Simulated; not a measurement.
Values are calculated unless marked as measured or tabulated.
Isoelectronic series with 91 electrons, all held in the configuration [Rn] 5f2 6d1 7s2, which need not be the ground one along the series. Code: a radial shooting solver on a logarithmic mesh with Libxc functionals. Model: Dirac Kohn-Sham, PBEsol, spin-unpolarised, spherical densities, finite nucleus; open shells fill j = l - 1/2 first; Fermi nuclear charge, rms radius of each element as measured or else 0.836 A^(1/3) + 0.57 fm. Total energies (hartree) and orbital eigenvalues (hartree) (* marks an orbital that is empty in some or all of the ions):

| ion | E (hartree) | 6d5/2* | 5f5/2 | 6d3/2 |
|---|---|---|---|---|
| Pa | -27279.6885 | -0.07800 | -0.08868 | -0.09472 |
| Cm5+ | -31324.3954 | -1.99025 | -3.05011 | -2.06278 |
| Md10+ | -35767.1980 | -4.95139 | -7.49885 | -5.10171 |
| Sg15+ | -40647.2664 | -8.76310 | -13.15288 | -9.01873 |
| Rg20+ | -46016.2286 | -13.36294 | -19.92365 | -13.75662 |
| Lv25+ | -51943.7605 | -18.71928 | -27.76547 | -19.28946 |

5f5/2 drops below 6d3/2 between Pa and Cm5+.

Time and hardware: 6 timed runs behind this needed 0.27 to 0.28 s of wall time each (median 0.27 s), on one thread (processor not recorded).
